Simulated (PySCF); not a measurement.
The geometry has D5d symmetry (within 0.05 Å) and had no frequency check at the DFT level, so a distortion to lower symmetry isn't ruled out.

B3LYP has the VWN-RPA correlation part, as in Gaussian. Delta-SCF ions had no search for a lower state. Excitations are Tamm–Dancoff values on a coarser integration grid.

para-Si2B10H12 (charge 0, multiplicity 1)

Computed with B3LYP-D3(BJ)/def2-SVPD // PBE0-D3(BJ)/def2-SVP (PySCF).

The HOMO comes out as -8.47 eV. The dipole moment is 0.00 D and the LUMO is -0.91 eV. The HOMO–LUMO gap comes out as 7.57 eV, the S1 excitation (TDA) is 6.60 eV and the S1 oscillator strength is 0.000. The vertical ionisation energy (Delta-SCF) is 10.17 eV and the vertical electron affinity (Delta-SCF) is -0.56 eV. The total energy is -22711.60 eV and the cost is about 15 core-minutes (a rough figure).

```xyz
24

Si    -0.9440     1.5185     0.8547
B      0.5926     1.5839    -0.4668
B     -0.5926    -1.5839     0.4668
B      1.0471    -0.9077     1.0760
B     -1.0471     0.9077    -1.0760
B      0.9326     0.8444     1.2228
B     -0.4968    -0.2890     1.6577
Si     0.9441    -1.5185    -0.8547
B     -0.9326    -0.8444    -1.2228
B      0.4968     0.2890    -1.6576
B      1.7204     0.2500    -0.2369
B     -1.7203    -0.2500     0.2369
H     -1.6450     2.6462     1.4894
H      0.9810     2.6799    -0.7711
H     -0.9810    -2.6799     0.7711
H      1.7707    -1.5449     1.7936
H     -1.7706     1.5449    -1.7936
H      1.5517     1.4388     2.0643
H     -0.8472    -0.4633     2.7941
H      1.6450    -2.6462    -1.4894
H     -1.5516    -1.4388    -2.0643
H      0.8472     0.4633    -2.7941
H      2.9006     0.3978    -0.4097
H     -2.9005    -0.3978     0.4097
```
